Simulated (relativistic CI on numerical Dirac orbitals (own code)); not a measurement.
# One change at a time: Lr XXXVI

Base calculation: Dirac-Coulomb-Breit CI, orbitals from a KLI potential per configuration, a model potential for QED, unscaled Slater integrals.

Configuration list (outside the closed core [Kr] 4d10): 4f14 5s2 5p6, 4f14 5s2 5p5 5d, 4f14 5s2 5p5 5f, 4f14 5s 5p6 5d, 4f14 5s2 5p5 5g, 4f14 5s 5p6 5f, 4f14 5s2 5p5 6s, 4f14 5s 5p6 5g, 4f14 5s2 5p5 6p, 4f13 5s2 5p6 5d, 4f14 5s2 5p5 6d, 4f14 5s 5p6 6s, 4f14 5s 5p6 6p, 4f14 5s2 5p5 6f, 4f14 5p6 5d 5f, 4f14 5s2 5p5 7s, 4f14 5p6 5d2, 4f14 5p5 5d3, 4f14 5p5 5d2 5f, 4f14 5p5 5d2 5g, 4f14 5p5 5d2 6s, 4f14 5p6 5f2, 4f14 5p5 5d 5f2, 4f14 5p5 5f3, 4f14 5p5 5f2 5g, 4f14 5p5 5f2 6s, 4f14 5p6 5g2, 4f14 5p5 5d 5g2, 4f14 5p5 5f 5g2, 4f14 5p5 5g3, 4f14 5p5 5g2 6s. Double excitations out of closed p, d and f shells are left out; levels of such configurations are missing from the list, as are those of other unlisted configurations, and high levels can miss mixing partners. These lack a partner that the ground configuration has and come out too high: 4f14 5s2 5p5 6p, 4f13 5s2 5p6 5d, 4f14 5s2 5p5 6d, 4f14 5s2 5p5 6f, 4f14 5s2 5p5 7s.

The lowest level and the first level of each name with at least 55 % of one term (blank where a level has no safe partner in the second run):

| Level | Base (cm⁻¹) | Shift (cm⁻¹) |
| --- | --- | --- |
| 4f14 5s2 5p6 1S_0 | 0 | 0 |
| 4f14 5s2 5p5 5d 3P°_0 | 1061481 | -1136 |
| 4f14 5s2 5p5 5d 3P°_1 | 1094621 | -1113 |
| 4f14 5s2 5p5 5d 3F°_3 | 1109274 | +383 |
| 4f14 5s2 5p5 5d 3F°_4 | 1286276 | +1279 |
| 4f14 5s2 5p5 5d 3D°_3 | 1335421 | -939 |
| 4f14 5s2 5p5 5d 3F°_2 | 2263029 | +1919 |
| 4f14 5s2 5p5 5f 3D_1 | 2680799 | +21558 |
| 4f14 5s2 5p5 5f 3D_2 | 2715890 | +13643 |
| 4f14 5s2 5p5 5f 3G_4 | 2733427 | +166 |
| 4f14 5s2 5p5 5f 3F_3 | 2749129 | +894 |
| 4f14 5s2 5p5 5f 3G_5 | 2768002 | +495 |
| 4f14 5s2 5p5 5f 3F_4 | 2809608 | -658 |
| 4f14 5s2 5p5 5f 1D_2 | 2832846 | +2383 |

At this charge energies of transitions that change n are usually good to better than 1 %, and those within a shell (Δn = 0) to a few per cent.

**Question.** One thing was changed in a second run, which moved the levels as shown. Which?
A. QED terms removed
B. configuration mixing switched off
C. Breit term removed
D. valence Slater integrals scaled by 0.9

**Answer.** B. Configuration mixing switched off. Without mixing, levels that were pushed by configurations of the same parity and J return to their single-configuration places.

LS names give the leading component of a level, which can be under half, so a name can repeat, a term be missing and a line seem to break the LS rules.

Of two timed runs behind this, the shorter took 6.9 s of wall time and the longer 7.2 s, on one thread of Arm Neoverse V2. The hosts were shared with other jobs.
